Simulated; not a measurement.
CH6AlClO2, closed shell: at the end structure of a reaction step.

The input file, in.yaml:

```yaml
crystal:
  periodic: [false, false, false]
  atoms:
    - {symbol: Al, position_ang: [0.029398, 0.389865, 0.229088]}
    - {symbol: Cl, position_ang: [0.551204, 2.434917, -0.181133]}
    - {symbol: O, position_ang: [-1.262918, 0.156177, 1.346550]}
    - {symbol: O, position_ang: [-1.319568, 0.228973, -1.199625]}
    - {symbol: H, position_ang: [-1.382260, 1.066423, -1.677705]}
    - {symbol: C, position_ang: [1.448573, -0.913599, -0.003986]}
    - {symbol: H, position_ang: [-1.184301, 0.032272, 2.288377]}
    - {symbol: H, position_ang: [-2.120066, 0.139096, -0.656803]}
    - {symbol: H, position_ang: [1.066636, -1.938414, 0.005636]}
    - {symbol: H, position_ang: [1.981905, -0.761047, -0.946500]}
    - {symbol: H, position_ang: [2.191297, -0.834866, 0.796003]}
basis:
  gaussian: {orbitals: def2-TZVPP}
hamiltonian: {xc: {name: BHLYP}, dispersion: d4}
```

Launched with

```bash
dft run in.yaml --threads 8 --pin off --events-out ev --progress --plain --max-ram 19148MiB
```

The run's output:

```
Functional definition: BHLYP
  name "BHLYP"
  cite "Becke, J. Chem. Phys. 98, 1372 (1993) doi:10.1063/1.464304"
  cite "Becke, Phys. Rev. A 38, 3098 (1988) doi:10.1103/PhysRevA.38.3098"
  cite "Lee, Yang & Parr, Phys. Rev. B 37, 785 (1988) doi:10.1103/PhysRevB.37.785"
  parameter a = 0.5
  exchange = (1 - a)*b88_x + a*exact_x
  correlation = lyp_c
1578 factors; their error is unknown
mean field evaluation 1: about -24343.9723 eV, gradient 7.4e1 eV
mean field evaluation 2: about -24342.4755 eV, gradient 8.0e1 eV
mean field evaluation 4: about -24353.6491 eV, gradient 2.6e0 eV
mean field evaluation 8: about -24353.6611 eV, gradient 4.5e-2 eV
mean field evaluation 16: about -24353.7797 eV, gradient 4.3e-5 eV
mean field -24353.77966754 eV, -894.9848951972 hartree, gradient 4.3e-5 eV, S^2 0.000000; 0 other end points of the search recorded, 0 dependent functions left out
reference -24353.77986056 eV, -894.9849022908 hartree; 29, 29 occupied and 232, 232 virtual orbitals, 1578 factors
Total energy: -24354.06034286 eV, -894.9952098250 hartree
```

Hardware: 8 CPU threads of an Intel Xeon 6975P-C, shared host. Wall time about 1.2 s.
